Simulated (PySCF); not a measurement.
These 2 structures share the formula C6H9Br. The calculation used PBE0-D3(BJ)/def2-SVP geometry optimisation, gas phase (PySCF 2.14.0). One conformer each; no zero-point energy, no entropy. No frequencies were run at this level. Point groups hold within 0.08 Å.

Question: Order them by energy at this level, lowest first, and give relative energies in kJ/mol.
A. `[CH2:1]=[C:2]([Br:3])[C:4](=[CH2:5])[CH2:6][CH3:7]` with C1–C2–C4–C5 174°, C2–C4–C6–C7 -76°
B. `Br[C@@H]1C[C@H]2C[C@@H]1C2`

Answer: B (0.0), A (58.4).

As drawn, the lower has a four-membered ring, which the higher lacks; the higher has a C=C bond outside aromatic rings, which the lower lacks.

```
                    SMILES       E (Eh)  E rel (kJ/mol)  dipole (D)  point group       A, B, C (MHz)
Br[C@@H]1C[C@H]2C[C@@H]1C2  -2807.14293             0.0        2.18           C1    4709, 1074, 1039
            C=C(Br)C(=C)CC  -2807.12070            58.4        1.74           C1  3563, 957.9, 816.1
```

Question: How do the relative energies change in single points at B3LYP/def2-SVPD (no added dispersion term) on the same geometries?

Answer: 
| SMILES | PBE0-D3(BJ)/def2-SVP (kJ/mol) | B3LYP/def2-SVPD (kJ/mol) | shift |
| --- | --- | --- | --- |
| Br[C@@H]1C[C@H]2C[C@@H]1C2 | 0.0 | 0.0 | 0.0 |
| C=C(Br)C(=C)CC | 58.4 | 4.6 | -53.8 |

Each column counts from its own lowest isomer. The order is unchanged; the largest shift is 53.8 kJ/mol.

Wall times with 16 atoms in the input: TDDFT B3LYP/def2-SVPD (2 runs), 90 s to 1.8 min each; PBE0-D3(BJ)/def2-SVP geometry optimisation (2 runs), 98 s to 2.7 min each. They ran on one thread of Intel Xeon Platinum 8259CL (where recorded). The times give a sense of scale, and aren't a controlled comparison. Some hosts were shared with other jobs.
